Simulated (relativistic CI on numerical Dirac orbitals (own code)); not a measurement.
**Line list: Electric-dipole lines, Cm67+**

Method of calculation: Dirac-Coulomb-Breit CI, orbitals from a KLI potential per configuration, model QED (radiative potential, 1s self-energy scaled to tabulated hydrogen-like ionisation energies), unscaled Slater integrals (own radial code, finite nucleus).

Configurations in the expansion (outside the closed core [Ar]): 3d10.4s, 3d10.4p, 3d10.4d, 3d10.4f, 3d10.5s, 3d10.5p, 3d10.5d, 3d10.5f, 3d10.5g, 3d9.4p2, 3d9.4s2, 3d8.4s.4p2, 3d10.6s, 3d9.4p.4d, 3d10.6p, 3d10.6d, 3d10.6f, 3d9.4p.4f, 3d9.4s.4p, 3d8.4s.4d2, 3d9.4d2, 3d10.7s, 3d8.4s.4f2, 3d9.4d.4f, 3d9.4s.4d, 3d9.4f2, 3d10.8s, 3d9.4s.4f, 3d8.4s2.4p, 3d9.4s.5s, 3d8.4s2.4d, 3d9.4s.5p, 3d8.4s2.4f, 3d8.4s.4p.4d, 3d9.4s.5d, 3d9.4s.5f. Levels of other configurations are missing.

| λ vac (Å) | Lower | Upper | A (s⁻¹) | gf | Branching (%) |
| --- | --- | --- | --- | --- | --- |
| 2.8798 | 3d10.4s 2S_1/2 [1] | 3d9.4s.4f 2P°_3/2 [220] | 1.01e+15 | 5.04e+00 | 99.8 |
| 2.8806 | 3d10.4p 2P°_1/2 [2] | 3d9.4p.4f 2P_1/2 [259] | 1.28e+15 | 3.19e+00 | 99.9 |
| 2.8813 | 3d10.4s 2S_1/2 [1] | 3d9.4s.4f 2P°_1/2 [218] | 1.19e+15 | 2.96e+00 | 99.8 |
| 2.8841 | 3d10.4p 2P°_1/2 [2] | 3d9.4p.4f 2D_3/2 [256] | 1.29e+15 | 6.45e+00 | 98.5 |
| 2.8866 | 3d10.4s 2S_1/2 [1] | 3d9.4s.4f 2P°_3/2 [204] | 1.90e+14 | 9.50e-01 | 99.2 |
| 3.0114 | 3d10.4p 2P°_3/2 [3] | 3d9.4d2 2P_3/2 [358] | 2.15e+14 | 1.17e+00 | 98.4 |
| 3.0211 | 3d10.4p 2P°_3/2 [3] | 3d9.4p.4f 4P_1/2 [355] | 7.93e+14 | 2.17e+00 | 99.3 |
| 3.0217 | 3d10.4s 2S_1/2 [1] | 3d9.4s.4f 2P°_1/2 [151] | 8.13e+14 | 2.22e+00 | 99.9 |
| 3.0231 | 3d10.4s 2S_1/2 [1] | 3d9.4s.4f 2P°_3/2 [150] | 8.26e+14 | 4.53e+00 | 99.9 |
| 3.0242 | 3d10.4p 2P°_3/2 [3] | 3d9.4p.4f 2D_5/2 [354] | 8.00e+14 | 6.58e+00 | 98.0 |
| 3.0250 | 3d10.4p 2P°_1/2 [2] | 3d9.4p.4f 2D_3/2 [187] | 8.61e+14 | 4.72e+00 | 99.9 |
| 3.0253 | 3d10.4p 2P°_1/2 [2] | 3d9.4p.4f 2P_1/2 [186] | 8.72e+14 | 2.39e+00 | 99.9 |
| 3.0269 | 3d10.4p 2P°_3/2 [3] | 3d9.4p.4f 2P_3/2 [353] | 5.97e+14 | 3.28e+00 | 99.3 |
| 6.4456 | 3d10.4p 2P°_3/2 [3] | 3d10.5d 2D_5/2 [12] | 2.85e+13 | 1.07e+00 | 89.2 |
| 6.8767 | 3d10.4d 2D_3/2 [4] | 3d10.5f 2F°_5/2 [13] | 5.21e+13 | 2.22e+00 | 92.2 |
| 7.1471 | 3d10.4d 2D_5/2 [5] | 3d10.5f 2F°_7/2 [14] | 5.66e+13 | 3.47e+00 | 99.3 |
| 7.9628 | 3d10.4f 2F°_5/2 [6] | 3d10.5g 2G_7/2 [15] | 9.62e+13 | 7.32e+00 | 96.2 |
| 8.0600 | 3d10.4f 2F°_7/2 [7] | 3d10.5g 2G_9/2 [16] | 9.84e+13 | 9.58e+00 | 99.8 |
| 13.491 | 3d10.5d 2D_5/2 [12] | 3d10.6f 2F°_7/2 [34] | 1.38e+13 | 3.00e+00 | 28.8 |
| 19.409 | 3d9.4p2 2D_5/2 [25] | 3d9.4p.4d 2F°_7/2 [91] | 8.30e+12 | 3.75e+00 | 97.8 |
| 19.432 | 3d9.4s.4p 2F°_5/2 [28] | 3d9.4s.4d 4G_7/2 [97] | 8.25e+12 | 3.74e+00 | 98.9 |
| 19.458 | 3d9.4s.4p 2F°_7/2 [19] | 3d9.4s.4d 4G_9/2 [60] | 8.25e+12 | 4.68e+00 | 99.6 |
| 19.561 | 3d10.4p 2P°_1/2 [2] | 3d10.4d 2D_3/2 [4] | 6.05e+12 | 1.39e+00 | 99.0 |
| 21.432 | 3d9.4s2 2D_5/2 [17] | 3d9.4s.4p 2D°_5/2 [43] | 6.62e+12 | 2.74e+00 | 99.7 |
| 21.595 | 3d9.4s2 2D_5/2 [17] | 3d9.4s.4p 2F°_7/2 [41] | 6.56e+12 | 3.67e+00 | 99.5 |
| 21.822 | 3d10.4s 2S_1/2 [1] | 3d10.4p 2P°_3/2 [3] | 4.66e+12 | 1.33e+00 | 100.0 |
| 40.190 | 3d10.4p 2P°_3/2 [3] | 3d10.4d 2D_5/2 [5] | 9.24e+11 | 1.34e+00 | 99.7 |
| 40.825 | 3d10.5p 2P°_1/2 [9] | 3d10.5d 2D_3/2 [11] | 1.96e+12 | 1.95e+00 | 8.1 |
| 45.569 | 3d10.5s 2S_1/2 [8] | 3d10.5p 2P°_3/2 [10] | 1.42e+12 | 1.77e+00 | 7.5 |
| 82.725 | 3d10.5p 2P°_3/2 [10] | 3d10.5d 2D_5/2 [12] | 3.10e+11 | 1.91e+00 | 1.0 |

Terms are leading LS components. Brackets give the number of a level in order of energy, since labels repeat. The list gives strong lines, with weight on those to low levels, without lines whose two gauges differ by over a factor of 2.5, among the lowest 400 of 3396 levels, so that lines to higher ones, which can be the strongest, are missing. Levels whose partners in the same complex of configurations lie outside the list can be far off, and so can their lines. Rates are taken at the computed energies, electric ones in the length gauge.

At this charge energies of transitions that change n are usually good to better than 1 %, and those within a shell (Δn = 0) to a few per cent.

LS names give the leading component of a level, which can be under half, so a name can repeat, a term be missing and a line seem to break the LS rules.

The calculation behind this took 5.2 s on one thread (processor not recorded).
